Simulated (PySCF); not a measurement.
Cartesian coordinates in Å; atom numbers follow the order of the lines, from 1:
```xyz
15

In    0.108    0.123   -2.727
N     0.057   -0.035   -0.469
C     1.037    0.504    0.263
C     0.985    0.508    1.651
C    -0.116   -0.070    2.280
C    -1.123   -0.640    1.504
C    -0.998   -0.606    0.122
H     1.879    0.925   -0.295
H     1.799    0.955    2.223
H    -0.187   -0.079    3.370
H    -1.997   -1.110    1.958
H    -1.741   -1.054   -0.546
Cl    2.441    0.278   -3.005
Cl   -1.102    2.089   -3.128
Cl   -1.077   -1.864   -3.157
```

Geometry: PBE0-D3(BJ)/def2-SVP; GIAO absolute shieldings from PySCF 2.14.0 with density-fitted response routines, gas phase, scalar relativity only through the core potential, averaged over equivalent atoms.

At PBE0/pcSseg-1 (def2-TZVP on In) (249 basis functions, 81 s wall time on 1 thread of an Arm Neoverse V2, shared host):
```tsv
atoms	σ (ppm)
N2	-26.6
C3/C7	30.1
C5	36.7
C4/C6	53.1
H8/H12	22.12
H10	23.12
H9/H11	23.54
Cl13/Cl14/Cl15	979.5
```

Problem. Predict the values at wB97X-D/pcSseg-1 (def2-TZVP on In) on the same geometry.

Solution. 
```
         atoms  σ at wB97X-D/pcSseg-1 (def2-TZVP on In)  change
            N2                                    -26.2    +0.4
         C3/C7                                     28.6    -1.5
            C5                                     34.8    -1.9
         C4/C6                                     52.7    -0.4
        H8/H12                                    22.21   +0.09
           H10                                    23.17   +0.05
        H9/H11                                    23.65   +0.11
Cl13/Cl14/Cl15                                    995.7   +16.2
```

The largest change is at Cl13/Cl14/Cl15 (chlorine bonded to In). Cost: 249 basis functions, 94 s wall time on 1 thread of an Arm Neoverse V2, shared host. The order of the carbon signals is the same at both levels.

In is described by an effective core potential, so it has no shielding of its own here; spin–orbit effects on the atoms bonded to it, which can be large, are absent, and the values of these neighbours are rough. The averaged Cl atoms aren't alike in the static structure (σ from 961 to 992 ppm); the average presumes fast exchange among these sites.
